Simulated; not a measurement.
The numbers below are computed, except where a source is named.
Species: Hs I. Configuration: [Rn] 5f14 6d6 7s2.

Level of theory: Dirac Kohn-Sham, PBE, spin-unpolarised, spherical densities, point nucleus; open shells fill j = l - 1/2 first (a radial shooting solver on a logarithmic mesh with Libxc functionals).

Energy parts (Ry):
part                        energy
total                  -85929.9882
kinetic                120028.5227
electron-nucleus      -235641.9450
Hartree                 30992.9029
exchange-correlation    -1309.4689

Orbitals (lengths in bohr, moments of r in powers of bohr; <r^-3> diverges for s and p1/2; r(max) is where P^2 peaks):
| orbital | occ. | eigenvalue (Ry) | r(max) | <r^2> | <r^-3> |
|---|---|---|---|---|---|
| 1s1/2 | 2 | -12825.21 | 0.005743 | 0.0001581 | - |
| 2s1/2 | 2 | -2560.000 | 0.03694 | 0.002267 | - |
| 2p1/2 | 2 | -2476.998 | 0.02477 | 0.001494 | - |
| 2p3/2 | 4 | -1825.283 | 0.03612 | 0.002648 | 64330 |
| 3s1/2 | 2 | -677.9013 | 0.1060 | 0.01492 | - |
| 3p1/2 | 2 | -641.0144 | 0.09702 | 0.01317 | - |
| 3p3/2 | 4 | -484.6756 | 0.1191 | 0.01917 | 17170 |
| 3d3/2 | 4 | -431.7774 | 0.09032 | 0.01409 | 3103 |
| 3d5/2 | 6 | -403.9885 | 0.09581 | 0.01562 | 2132 |
| 4s1/2 | 2 | -189.0664 | 0.2348 | 0.06739 | - |
| 4p1/2 | 2 | -171.8767 | 0.2298 | 0.06600 | - |
| 4p3/2 | 4 | -128.0028 | 0.2706 | 0.09056 | 4943 |
| 4d3/2 | 4 | -102.5724 | 0.2567 | 0.08660 | 867.3 |
| 4d5/2 | 6 | -95.25506 | 0.2674 | 0.09371 | 575.4 |
| 4f5/2 | 6 | -61.80478 | 0.2199 | 0.08152 | 154.5 |
| 4f7/2 | 8 | -59.68651 | 0.2244 | 0.08468 | 140.9 |
| 5s1/2 | 2 | -46.79895 | 0.4708 | 0.2653 | - |
| 5p1/2 | 2 | -39.42857 | 0.4777 | 0.2787 | - |
| 5p3/2 | 4 | -27.27522 | 0.5558 | 0.3810 | 1360 |
| 5d3/2 | 4 | -16.91600 | 0.5786 | 0.4397 | 211.9 |
| 5d5/2 | 6 | -15.17149 | 0.6014 | 0.4779 | 137.4 |
| 6s1/2 | 2 | -7.64324 | 0.9531 | 1.173 | - |
| 6p1/2 | 2 | -5.19647 | 1.013 | 1.391 | - |
| 5f5/2 | 6 | -3.23428 | 0.6646 | 0.7419 | 25.00 |
| 6p3/2 | 4 | -2.95583 | 1.218 | 2.106 | 230.5 |
| 5f7/2 | 8 | -2.90498 | 0.6783 | 0.7827 | 22.27 |
| 7s1/2 | 2 | -0.55965 | 2.357 | 8.871 | - |
| 6d3/2 | 4 | -0.44014 | 1.547 | 4.775 | 17.88 |
| 6d5/2 | 2 | -0.30297 | 1.656 | 5.895 | 10.19 |

The highest occupied level is 6d5/2 at -4.122 eV. The density falls to 0.001 e/bohr^3 at r = 4.63 bohr. For comparison, the ionisation energy in NIST's Atomic Spectra Database is 7.6 eV (semi-empirical). In exact Kohn-Sham theory the highest level is minus the ionisation energy, but local and semilocal functionals leave it too shallow, through self-interaction and a potential that decays too fast; potentials with the right tail come closer. Summed over all electrons, <r^2> = 83.14 bohr^2, which gives a Langevin (diamagnetic) susceptibility term of -65.8 x 10^-6 cm^3/mol.

Beside tabulated values, note that spin-unpolarised runs miss the spin-polarisation part of the exchange energy of open shells.

The run behind this took 0.32 s (wall time) on one thread of Arm Neoverse N1. The host was shared, so the time is rough.
